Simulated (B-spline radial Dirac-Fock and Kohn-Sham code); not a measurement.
How the binding energies of Ds⁷⁴⁺ add up

System: Ds⁷⁴⁺, configuration 1s2 2s2 2p6 3s2 3p6 3d10 4s2 4p6 (predicted ground configuration); nuclear rms radius 6.0522 fm (A = 282).

Input of the calculation (task.json; shells as n, l, electrons):

```json
{"items": [{
  "Z": 110,
  "q": 74,
  "cfg": [[1, 0, 2], [2, 0, 2], [2, 1, 6], [3, 0, 2], [3, 1, 6], [3, 2, 10], [4, 0, 2], [4, 1, 6]],
  "A": 282,
  "rrms": 6.0522,
  "do": ["binding"]
}]}
```

Launch: `python xray_run.py task.json out`

The computed values come from a radial finite-basis atomic code: Dirac-Fock (average of configuration) total-energy differences with a finite nucleus, the Breit interaction including its frequency dependence, and self-energy and vacuum-polarisation corrections. Electron correlation is not included. Energies are counted from the vacuum level.

All terms are in eV, carry their sign (relaxation lowers the binding energy) and add up to the binding energy; ⟨r⟩ is the mean radius of the orbital in the initial state.

```csv
subshell,−ε (Koopmans),relaxation,Breit,self-energy,vacuum polarisation,binding energy,⟨r⟩ (bohr)
1s,188276.0,-78.39,-925.30,-746.83,252.15,186777.7,0.010
2s,42129.0,-29.08,-130.40,-141.49,47.99,41876.1,0.042
2p1/2,41084.4,-36.23,-214.43,-29.44,11.21,40815.5,0.033
2p3/2,31271.3,-25.89,-94.78,-12.81,-1.25,31136.5,0.045
3s,14791.2,-6.63,-30.54,-33.73,11.92,14732.2,0.109
3p1/2,14314.7,-7.96,-49.00,-8.03,3.13,14252.8,0.101
3p3/2,11852.2,-5.33,-21.11,-4.05,-0.40,11821.3,0.122
3d3/2,11144.1,-7.45,-20.13,1.55,-0.45,11117.6,0.104
3d5/2,10709.8,-6.51,-13.75,0.56,-0.41,10689.7,0.110
4s,7085.7,-0.88,-10.51,-11.38,4.04,7067.0,0.219
4p1/2,6851.6,-1.09,-16.22,-2.69,1.09,6832.7,0.213
4p3/2,6001.6,-0.72,-6.95,-1.43,-0.15,5992.3,0.245
```

For the deepest level, K (1s), the Breit terms make up -0.495 % of the binding energy, QED -0.265 % and orbital relaxation -0.042 %.

Spin-orbit splittings: 2p 9679.0 eV, 3p 2431.5 eV, 3d 428.0 eV, 4p 840.3 eV.

Going to the tabulated ground configuration of the next ion removes an electron from N3 (4p3/2), computed at 5992.3 eV. NIST lists 5990 ± 90 eV as the ionisation energy of this species (theoretical), -2.33 eV from the computed value, within the stated uncertainty.
